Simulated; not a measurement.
Gas-phase electronic energies from the program, PBE0-D4/def2-TZVP geometries. CCSD(T)/CBS adds triple-zeta CCSD(T) − MP2 to the extrapolated MP2 energy (def2 sets, frozen cores). This one scheme is used for every species. Functionals use def2-TZVPP. B3LYP here is the variant with VWN-RPA as its local correlation; programs differ in this. Each species was taken in one conformer, which may not be the lowest.

Reaction (redistribution): `P[SiH2]CCl` + `CO[SiH2]S` → `CO[SiH2]P` + `S[SiH2]CCl`

```json
{"level": "PBE0", "ΔE (kJ/mol)": "2.7"}
{"level": "B3LYP", "ΔE (kJ/mol)": "1.8"}
```

What does CCSD(T)/CBS give? (An estimate is asked.)

The calculation gave: +3.2 kJ/mol. The listed levels differ from it by -0.5, -1.4 kJ/mol.

Largest T1 diagnostic among the species: 0.012.

CCSD(T)/CBS has its own doubt, a few kJ/mol and more with outer-core shells, so smaller differences from it don't rank the levels.

Wall-clock times of runs on species here: PBE0-D4/def2-TZVP vibrational analysis (3 runs), 42 s to 3.4 min each. They ran on 2 threads of various AMD EPYC, Arm Neoverse and Intel Xeon processors, plus one NVIDIA H100 GPU for one of the runs. Shared hosts and GPUs; development build.
